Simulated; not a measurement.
`CO[Si](C)(O)Cl` + `[CH3][Hf]([F])([F])[F]` → `CO[Si](C)(O)F` + `[CH3][Hf]([F])([F])[Cl]`  (redistribution)

Isolated molecules relaxed with PBE0-D4/def2-TZVP; ΔE leaves out vibrations. CBS: MP2 limit from def2 TZ/QZ plus the TZ coupled-cluster correction, frozen cores. DFT in def2-TZVPP. Elements past krypton have def2 core potentials. For Hf outer-core shells are correlated without core-valence functions, which leaves a few kJ/mol of doubt a bond. Each species was taken in one conformer, which may not be the lowest.

```tsv
level	ΔE (kJ/mol)
PBE-D4	-16.7
r2SCAN-D4	-27.6
ωB97M-V	-26.4
PBE0	-26.7
HF/def2-TZVPP	-48.0
MP2/def2-TZVPP	-30.9
SCS-MP2/def2-QZVPP	-32.0
MP2/CBS(def2)	-29.5
```

**Question.** What does CCSD(T)/CBS give? (Estimate.)

**Answer.** Computed: -31.9 kJ/mol. The listed levels differ from it by 15.2, 4.3, 5.5, 5.2, -16.1, 1.0, -0.1, 2.4 kJ/mol.

Largest T1 diagnostic among the species: 0.016.

In def2-TZVPP, CCSD(T) changes the Hartree–Fock value by +14.7 kJ/mol (the triples alone add +2.3 kJ/mol) and MP2 changes it by +17.1 kJ/mol. The D4 term adds +4.1 kJ/mol with B3LYP and +2.1 kJ/mol with PBE0; it sums over pairs of atoms, weighted by their polarisabilities, and B3LYP, whose exchange is more repulsive, gets the larger term.

B3LYP here is the variant with VWN-RPA as its local correlation; programs differ in this.

CCSD(T)/CBS has its own doubt, a few kJ/mol and more with outer-core shells, so smaller differences from it don't rank the levels.

Wall-clock times of runs on species here (8 to 13 atoms): PBE0-D4/def2-TZVPP single point (4 runs), 1.9 to 3.9 s each on 2 to 4 threads, plus one NVIDIA H100 GPU for 2 of the runs; PBE0-D4/def2-TZVP vibrational analysis (2 runs), 30 to 71 s each on 2 to 4 threads, plus one NVIDIA H100 GPU for one of the runs. They ran on AMD EPYC 7R13 or Arm Neoverse V2. The hosts and some GPUs were shared, so the times are rough. The program was a development build.
